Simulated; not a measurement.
Basis-set extrapolation for C$_{2}$H$_{2}$ClFOSi, SMILES `FC1=CO[SiH]1Cl` (PBE0-D4/def2-TZVP geometry, frozen core). Multiplicity 1, RHF reference.

```
                      def2-TZVPP   def2-QZVPP
                 HF  -999.786835  -999.819928
    MP2 correlation    -1.082232    -1.174065
CCSD(T) correlation    -1.160716      not run
```

Energies in hartree. Use E(X) = E(∞) + A·exp(−7.88·√X) for Hartree–Fock and E(X) = E(∞) + B·X^(−2.97) for correlation, with X = 3 and 4, and add CCSD(T) minus MP2 of the smaller set to the MP2 limit.

**Question.** What is the CCSD(T) energy at the basis-set limit?

**Answer.** HF limit: -999.819928 + (-0.033093) × 0.13774 = -999.82449. MP2 limit: -1.174065 + (-0.091833) × 0.74074 = -1.24209. Higher-order term: -1.160716 − (-1.082232) = -0.07848. Total: -1001.14506 hartree, 518.6 kJ/mol below CCSD(T)/def2-TZVPP.

Wall times of runs on this molecule (8 atoms): PBE0-D4/def2-TZVPP single point, 3.1 s; PBE0-D4/def2-TZVP vibrational analysis, 1.8 min. They ran on 4 threads of AMD EPYC 7B13. The hosts were shared, so the times are rough. The program was a development build.
